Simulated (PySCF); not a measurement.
# [Yb(Cp)]2+ at several levels of theory

Computed with PySCF 2.14.0 (density fitting, no spin-orbit coupling) at the geometry relaxed with PBE0:

```xyz
11
[Yb(Cp)]2+ (singlet in the valence; each metal's 4f electrons, 13 of them, lie in its core potential, out of spins and levels)
Yb    0.0000    0.0000   -0.5270
C     1.2118    0.0000    1.6027
C     0.3745    1.1525    1.6027
C    -0.9804    0.7123    1.6027
C    -0.9804   -0.7123    1.6027
C     0.3745   -1.1525    1.6027
H     2.3067    0.0000    1.6438
H     0.7128    2.1938    1.6438
H    -1.8662    1.3559    1.6438
H    -1.8662   -1.3558    1.6438
H     0.7128   -2.1938    1.6438
```

| level | basis | state | HOMO (eV) | gap (eV) | charge on Yb1 (e) | population of f-type functions on Yb1 (polarisation alone where 4f lies in the core) | dipole about the centre of mass (D) | largest force component (eV/Å) |
| --- | --- | --- | --- | --- | --- | --- | --- | --- |
| PBE0 | Yb lcecp-1-SVP with ECP59, C def2-SVP, H def2-SVP | singlet | -17.31 | 4.81 | 1.47 | 0.02 | 2.31 | 0.00 |
| PBE0 | Yb lcecp-1-TZVP with ECP59, C def2-TZVP, H def2-TZVP | singlet | -17.14 | 4.74 | 1.69 | 0.02 | 2.18 | 0.35 |

In the lcecp rows the 4f levels are missing from HOMO and gap, and the state counts the valence alone.

Charges are Mulliken's, which hang on the basis. The relaxation used the grid (50, 194), these runs (75, 302) or, all-electron (x2c bases, spin-free X2C Hamiltonian), (99, 590).

A further run in the first row's basis gives HOMO (eV) -19.39, gap (eV) 9.10, charge on Yb1 (e) 1.50, population of f-type functions on Yb1 (polarisation alone where 4f lies in the core) 0.02, dipole about the centre of mass (D) 2.87, largest force component (eV/Å) 0.23. Which level was it?
A. wB97X
B. HF

A. The others give HOMO -19.07 eV (HF).

In the first row's basis the gap widens with exact exchange: 4.8 eV for PBE0 (a fixed share); 9.1 to 9.3 eV for wB97X, Hartree–Fock (rising or full at long range).

An lcecp potential fixes the number of 4f electrons, so in runs with it no electron can move into or out of that shell.

Time and hardware: 4 timed runs behind this (inputs of 11 atoms) took 4.3 to 31 s of wall time each, on 2 threads of Arm Neoverse V1. The hosts were shared, so the times are rough.
